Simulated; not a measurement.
All-electron atom: the berkelium ion Bk79+ in [Ar] (the NIST ground configuration).

Method: non-relativistic Kohn-Sham, LDA (Slater exchange, Perdew-Wang correlation), spin-unpolarised, spherical densities, point nucleus; relativity is left out, which matters for an element this heavy; computed with a radial shooting solver on a logarithmic mesh with Libxc functionals.

Energy parts (hartree):
part                       energy
total                 -21300.5584
kinetic                21298.5871
electron-nucleus      -44241.9333
Hartree                 1846.6884
exchange-correlation    -203.9005

Orbitals (lengths in bohr, moments of r in powers of bohr; <r^-3> diverges for s and p1/2):
| orbital | occ. | eigenvalue (hartree) | <r^-3> | <1/r> | <r^2> | <r> |
|---|---|---|---|---|---|---|
| 1s | 2 | -4373.729 | - | 96.40 | 0.0003245 | 0.01559 |
| 2s | 2 | -968.7242 | - | 23.14 | 0.004861 | 0.06449 |
| 2p | 6 | -949.4029 | 33730 | 23.14 | 0.003558 | 0.05432 |
| 3s | 2 | -398.2628 | - | 9.800 | 0.02595 | 0.1512 |
| 3p | 6 | -390.5550 | 8976 | 9.763 | 0.02324 | 0.1421 |
| 3d | 0 | -378.4671 | 1665 | 9.666 | 0.01694 | 0.1214 |
| 4s | 0 | -215.2293 | - | 5.345 | 0.08608 | 0.2767 |

The highest occupied level is 3p at -10627.5 eV. Virial ratio -V/T = 2.00009. The density falls to 0.001 e/bohr^3 at r = 0.46 bohr. The electron density at the nucleus is 6.577e+05 e/bohr^3. For comparison, the ionisation energy in NIST's Atomic Spectra Database is 11020 eV (theoretical). In exact Kohn-Sham theory the highest level is minus the ionisation energy, but local and semilocal functionals leave it too shallow, through self-interaction and a potential that decays too fast; potentials with the right tail come closer.

Run time: the calculation behind this took 0.06 s of wall time on one thread (processor not recorded).
